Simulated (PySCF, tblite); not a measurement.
Isomers of C6H11S (doublet state). All values are computed: GFN2-xTB (tblite) harmonic vibrations without scaling, gas phase. The method is semi-empirical: single wavenumbers can be off by several per cent or more. Modes of hydrogen on sulfur can be 10 to 20 % off. One conformer each. Open shells enter through the occupations alone, without spin polarisation, and single modes of such species can be off by tens of per cent.

Electronic energies: B3LYP/pcH-1 single points on the GFN2-xTB geometries (PySCF, gas phase).

```tsv
SMILES	electronic energy, lowest = 0 (kcal/mol)
C=C(C)C[CH]SC	9.3
[CH2]C(=C)CCSC	3.4
C=C(C)[CH]CSC	0.0
[CH2][C@H](C)C[C@@H]1CS1	16.1
[H]/[C]=C(\C)CCSC	28.4
C=[C][C@@H](CC)CS	25.9
```

How do GFN2-xTB zero-point energies change the relative energies?

```
                  SMILES  ZPE (kcal/mol)  of it from modes above 1550 cm⁻¹  electronic (kcal/mol)  with ZPE, lowest = 0 (kcal/mol)  lowest mode (cm⁻¹)  rings
           C=C(C)[CH]CSC            93.6                              47.9                    0.0                              0.0                  65      0
          [CH2]C(=C)CCSC            93.4                              48.0                    3.4                              3.3                  35      0
           C=C(C)C[CH]SC            93.6                              50.2                    9.3                              9.3                  47      0
[CH2][C@H](C)C[C@@H]1CS1            94.3                              47.8                   16.1                             16.8                  57      1
       C=[C][C@@H](CC)CS            92.3                              48.7                   25.9                             24.6                  42      0
       [H]/[C]=C(\C)CCSC            93.4                              50.2                   28.4                             28.3                  30      0
```

The zero-point energies span 2.0 kcal/mol, from `C=[C][C@@H](CC)CS` to `[CH2][C@H](C)C[C@@H]1CS1`. The order is unchanged.

And how do the electronic energies of GFN2-xTB itself compare?

`C=C(C)[CH]CSC` 0.0; `[CH2]C(=C)CCSC` 6.4; `C=C(C)C[CH]SC` 7.6; `[CH2][C@H](C)C[C@@H]1CS1` 9.4; `C=[C][C@@H](CC)CS` 23.5; `[H]/[C]=C(\C)CCSC` 29.8 kcal/mol, lowest = 0. Against the energies above, taken from the same isomer `C=C(C)[CH]CSC`, the largest difference is 6.7 kcal/mol.

What do entropy and thermal enthalpy add at 298.15 K and 1 bar (rigid rotor, harmonic oscillator, one conformer each)?

```tsv
SMILES	point group	symmetry number	S (cal/(mol K))	H − H(0) (kcal/mol)	ZPE + H − H(0) − TS (kcal/mol)
C=C(C)[CH]CSC	C1	1	97.1	6.65	71.2
[CH2]C(=C)CCSC	C1	1	99.0	6.62	70.5
C=C(C)C[CH]SC	C1	1	100.2	6.83	70.6
[CH2][C@H](C)C[C@@H]1CS1	C1	1	95.9	6.38	72.1
C=[C][C@@H](CC)CS	C1	1	98.8	6.76	69.6
[H]/[C]=C(\C)CCSC	C1	1	101.3	6.90	70.1
```

S holds R ln(2S + 1) for the spin.

Wall times with 18 atoms in the input: PySCF (6 runs), 98 s to 3.3 min each. They ran on one thread of various Arm Neoverse and Intel Xeon processors. Each time covers all that its run computed. The hosts were shared, so the times are rough.
